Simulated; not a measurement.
A set of 12 reactions (group exchange), with CCSD(T)/CBS values in kJ/mol:

| reaction | ΔE |
| --- | --- |
| `C[O][Ga]([OH])[F]` + `[CH2]1[AlH][SiH2]1` → `C[CH]1[AlH][SiH2]1` + `[OH][Ga]([OH])[F]` | -51.1 |
| `C[O][Ga]([OH])[F]` + `CC` → `C[CH2][Ga]([OH])[F]` + CH₃OH | 52.1 |
| `BN(B)[SiH2]C` + `F[SiH2]Cl` → `C[SiH2][SiH](F)Cl` + `BNB` | 38.4 |
| `BN(B)[SiH2]C` + `[AlH2][SiH3]` → `[BH2][AlH][SiH3]` + `BN[SiH2]C` | 117.0 |
| `BN(B)[SiH2]C` + `CCl` → `BCCl` + `BN[SiH2]C` | 91.6 |
| `ClC(Cl)[CH2][GaH2]` + `C=C` → `C=[CH][GaH2]` + `CC(Cl)Cl` | -5.3 |
| `N=C=[CH][GaH][SiH3]` + `C[SiH](F)[SiH3]` → `C[Si](F)([SiH3])[SiH3]` + `N=C=[CH][GaH2]` | 25.9 |
| `BN(B)[SiH2]C` + `O=CCO` → `BC(=O)CO` + `BN[SiH2]C` | 88.0 |
| `C[C@@H](F)[C@@H](C)F` + `FCF` → `C[C@H](F)[C@H](F)C(F)F` + CH₄ | -7.2 |
| `BN(B)[SiH2]C` + `[NH2][SnH3]` → `[BH2][SnH2][NH2]` + `BN[SiH2]C` | 101.2 |
| `C[O][Ga]([OH])[F]` + `CCCCCO` → `O[CH2][Ga]([OH])[F]` + `CCCCOC` | 104.1 |
| `ClC(Cl)[CH2][GaH2]` + `CN1BC1` → `[GaH2][N]1BC1` + `CCC(Cl)Cl` | -91.3 |

Calculated with an electronic-structure code (gas phase, PBE0-D4/def2-TZVP geometries, no zero-point term in ΔE). CCSD(T)/CBS is the MP2 limit (def2-TZVPP, def2-QZVPP) plus CCSD(T) − MP2 in def2-TZVPP, frozen cores. This one scheme is used for every species. DFT in def2-TZVPP. B3LYP here is the variant with VWN-RPA as its local correlation; programs differ in this. Elements past krypton have def2 core potentials. For Ga, Sn outer-core shells are correlated without core-valence functions, which leaves a few kJ/mol of doubt a bond. Scalar relativity is left out up to krypton. One conformer a species, not always the lowest. Close contacts that the SMILES don't draw, and that count in the energies: Ga···Cl 2.80 Å in `ClC(Cl)[CH2][GaH2]`; O···B 1.73 Å in `BC(=O)CO`.

Question: Give the mean, mean absolute and largest difference (level minus CCSD(T)/CBS, kJ/mol) for: PBE-D4, r2SCAN-D4, PBE0-D4, B3LYP-D4, ωB97M-V, B2PLYP, PBE, PBE0, HF/def2-TZVPP, CCSD(T)/def2-TZVPP, HF/def2-QZVPP, SCS-MP2/def2-QZVPP, HF/CBS(def2), CCSD/CBS(def2). (Best estimate.)

Answer: The calculation gave: 
```
             level  mean  mean absolute  largest
            PBE-D4  -6.7            9.2    -25.9
         r2SCAN-D4  -2.7            5.4    -10.7
           PBE0-D4  -4.3            5.6    -18.6
          B3LYP-D4  -1.0            4.1     -9.4
           ωB97M-V  -0.4            3.4      6.5
            B2PLYP  -0.1            3.3     10.7
               PBE  -8.1           10.3    -27.4
              PBE0  -5.4            6.8    -19.6
     HF/def2-TZVPP   4.1           11.2     24.4
CCSD(T)/def2-TZVPP   1.2            2.4      9.4
     HF/def2-QZVPP   4.6           11.9     25.9
SCS-MP2/def2-QZVPP   3.1            4.8      9.7
      HF/CBS(def2)   4.6           12.0     26.1
    CCSD/CBS(def2)   0.0            1.6      3.3
```

The largest T1 diagnostic in the set is 0.015, for `N=C=[CH][GaH2]` (customary mark 0.02).

CCSD(T)/CBS is a level of theory with its own doubt, and the functionals carry their triple-zeta basis error, so these figures describe this set and don't rank the functionals.

Wall times of runs on species here (5 to 18 atoms): PBE-D4/def2-TZVPP single point (38 runs), 0.3 to 16 s each on 2 to 4 threads, plus one NVIDIA H100 GPU for 4 of the runs; B3LYP-D4/def2-TZVPP single point (38 runs), 0.4 to 17 s each on 2 to 4 threads, plus one NVIDIA H100 GPU for 4 of the runs; B97M-V/def2-TZVPP single point (35 runs), 1 to 28 s each on 2 to 4 threads, plus one NVIDIA H100 GPU for 3 of the runs; CCSD(T)/def2-QZVPP single point (9 runs), 3.9 s to 4.8 min each on 2 threads, plus one NVIDIA H100 GPU for 4 of the runs; PBE0-D4/def2-TZVP relaxation (38 runs), 0.85 s to 3 min each on 2 to 4 threads, plus one NVIDIA H100 GPU for 4 of the runs; PBE0-D4/def2-TZVP vibrational analysis (33 runs), 1.7 s to 4.3 min each on 2 to 4 threads, plus one NVIDIA H100 GPU for one of the runs. They ran on various AMD EPYC, Arm Neoverse and Intel Xeon processors (where recorded). Some hosts and some GPUs were shared, so the times are rough. The program was a development build.
